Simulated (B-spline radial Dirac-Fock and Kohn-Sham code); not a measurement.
## Photoemission from Pa⁴⁺ at 1780 eV, detector at θ = 60°, φ = 180°

System: the Pa⁴⁺ ion, [Rn] 5f1. Method: Dirac-Hartree-Slater photoionisation with a Latter tail; cross sections with all multipoles, angular parameters from the dipole term and its interference with E2. Computed with a B-spline atomic structure program. Thresholds are orbital energies of the model. For linearly polarised light dσ/dΩ = σ/(4π) [1 + β P₂(cos θ) + (δ + γ cos²θ) sin θ cos φ], with θ from the polarisation vector and φ the angle between the beam and the projection of the electron momentum on the plane normal to the polarisation. The dipole factor is 1 + βP₂ and the non-dipole term is the rest of the bracket. Open shells are filled statistically over j.

```
subshell  threshold (eV)  σ (kb)     β      γ       δ  dipole factor  non-dipole term  dσ/dΩ (kb/sr)
      4s          1403.6    21.8  1.58   0.95   0.005          0.802           -0.210           1.03
   4p1/2          1251.7    21.8  0.99   0.64   0.080          0.877           -0.208           1.16
   4p3/2          1031.6    82.2  1.10   0.40   0.038          0.863           -0.119           4.86
   4d3/2           784.8     118  0.89   0.08   0.015          0.889           -0.030           8.05
   4d5/2           743.8     174  1.11   0.04   0.012          0.861           -0.018           11.7
   4f5/2           418.3     165  1.00   0.11   0.071          0.875           -0.086           10.4
   4f7/2           407.6     209  1.01   0.13   0.072          0.874           -0.090           13.0
      5s           346.0    7.51  1.70   0.63   0.000          0.787           -0.137          0.389
   5p1/2           286.6    7.39  1.51   0.52  -0.006          0.812           -0.107          0.415
   5p3/2           234.4    22.1  1.43   0.26  -0.002          0.822           -0.054           1.35
   5d3/2           146.1    23.1  1.19  -0.01   0.001          0.851            0.000           1.57
   5d5/2           138.2    33.4  1.34  -0.03   0.003          0.832           +0.004           2.22
   5f5/2           45.54   0.997  1.10   0.17   0.066          0.862           -0.094         0.0610
   5f7/2           44.54    1.25  1.10   0.18   0.067          0.863           -0.097         0.0761
      6s           87.53    1.75  1.72   0.57  -0.001          0.785           -0.122         0.0923
   6p1/2           69.32    1.52  1.56   0.45  -0.010          0.805           -0.089         0.0867
   6p3/2           59.42    4.23  1.47   0.22  -0.005          0.816           -0.044          0.260
```
